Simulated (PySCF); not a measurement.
Ionisation energy along the 8-electron series

Calculated with PySCF 2.14 and a two-component X2C-1e Hamiltonian (Gaussian nucleus, no Breit or QED terms), each ion in its own even-tempered basis scaled to its charge; GMP2 freezes nothing and drops the highest virtual spinors. Values in eV. NIST values: (m) measured, (s) semi-empirical, (t) theoretical.

| ion | configuration | GHF (spin-free) | GMP2 (spin-free) | GHF (screened spin-orbit) | GMP2 (screened spin-orbit) | NIST |
| --- | --- | --- | --- | --- | --- | --- |
| Db(97+) | [He] 2s2 2p4 | 36686.9 | 36689.0 | 34865.8 | 34866.8 | 34800 ± 400 (t) |
| Bh(99+) | [He] 2s2 2p4 | 38306.7 | 38308.8 | 36321.7 | 36322.8 | 36300 ± 500 (t) |

Q: Fill in the row of Sg(98+).

A: configuration: [He] 2s2 2p4; GHF (spin-free): 37491.3; GMP2 (spin-free): 37493.4; GHF (screened spin-orbit): 35589.7; GMP2 (screened spin-orbit): 35590.8; NIST: 35600 ± 500 (t).
